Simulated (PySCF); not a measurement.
**Potential energy of SbAt along the bond**

Set-up: basis Sb cc-pVDZ-PP with ECP28, At cc-pVDZ-PP with ECP60; scalar-relativistic core potentials; PySCF 2.14. Energies in eV from Sb + At in their ground configurations at the same level. State: ³Σ⁻ (triplet), unpaired electrons π ↑↑.

All columns are PBE0. A positive dipole means Sb(−)At(+).

| R (Å) | E (eV) | μ (D) | Mulliken charge on Sb (basis-dependent) | HOMO (eV) | LUMO (eV) | Mayer bond order | ⟨S²⟩ |
| --- | --- | --- | --- | --- | --- | --- | --- |
| 2.413 | -1.015 | 0.39 | 0.03 | -5.57 | -2.52 | 1.37 | 2.00 |
| 2.525 | -1.655 | -0.08 | 0.07 | -5.75 | -2.66 | 1.32 | 2.00 |
| 2.638 | -1.989 | -0.56 | 0.11 | -5.92 | -2.79 | 1.27 | 2.00 |
| 2.722 | -2.100 | -0.92 | 0.13 | -6.04 | -2.88 | 1.23 | 2.01 |
| 2.806 | -2.125 | -1.28 | 0.16 | -6.15 | -2.97 | 1.19 | 2.01 |
| 2.890 | -2.088 | -1.62 | 0.17 | -6.25 | -3.05 | 1.16 | 2.01 |
| 3.002 | -1.971 | -2.07 | 0.19 | -6.37 | -3.15 | 1.12 | 2.01 |
| 3.143 | -1.759 | -2.58 | 0.22 | -6.48 | -3.32 | 1.07 | 2.02 |
| 3.311 | -1.459 | -3.12 | 0.23 | -6.56 | -3.74 | 1.00 | 2.05 |
| 3.536 | -1.061 | -3.58 | 0.23 | -6.57 | -4.16 | 0.86 | 2.15 |

A fit through these points gives, at Re = 2.794 Å, μ = -1.23 D and dμ/dR = -4.18 D/Å; the reduced mass is 76.73 u.

How strong is the fundamental in the double-harmonic approximation, I = 42.26·(dμ/dR)²/μred km/mol?

I = 42.26·(-4.18)²/76.73 = 9.62 km/mol at PBE0.

⟨S²⟩ of the unrestricted solution departs from its pure value on part of the curve, where spin states mix. These are scalar-relativistic numbers at best; spin–orbit coupling would shift them, the dissociation energy most. The state was picked by a PBE0 search and need not be the measured ground state.
